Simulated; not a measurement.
Gas-phase electronic energies from the program, PBE0-D4/def2-TZVP geometries. CBS: MP2 limit from def2 TZ/QZ plus the TZ coupled-cluster correction, frozen cores. Double bonds are as drawn, so ΔE can hold a change between cis and trans. Functionals use def2-TZVPP. B3LYP here is the variant with VWN-RPA as its local correlation; programs differ in this. For Br outer-core shells are correlated without core-valence functions, which leaves a few kJ/mol of doubt a bond. Scalar relativity is left out up to krypton.

`C[Si](C)(F)Br` + `B/C(C)=C/C` → `B[Si](C)(C)F` + `C/C=C(\C)Br`  (formal exchange of groups at the Si–Br bond)

```csv
level,ΔE (kcal/mol)
PBE-D4,48.5
B3LYP,49.7
```

What does CCSD(T)/CBS give? (An estimate is asked.)

The program gave: +50.6 kcal/mol. The listed levels differ from it by -2.1, -0.9 kcal/mol.

Largest T1 diagnostic among the species: 0.011.

In def2-TZVPP, CCSD(T) changes the Hartree–Fock value by −3.3 kcal/mol (the triples alone add −0.1 kcal/mol) and MP2 changes it by −1.0 kcal/mol. From PBE to PBE0 (25 % exact exchange), in def2-TZVPP and without D4, ΔE moves by +1.7 kcal/mol.

CCSD(T)/CBS has its own doubt, a few kJ/mol and more with outer-core shells, so smaller differences from it don't rank the levels.

Wall-clock times of runs on species here (11 to 14 atoms): PBE-D4/def2-TZVPP single point (4 runs), 2.2 to 4.3 s each on 2 to 4 threads; CCSD(T)/def2-TZVPP single point (4 runs), 8 s to 6.3 min each on 2 to 4 threads, plus one NVIDIA H100 GPU for one of the runs. They ran on various AMD EPYC and Arm Neoverse processors. The hosts and some GPUs were shared with other jobs. The program was a development build.
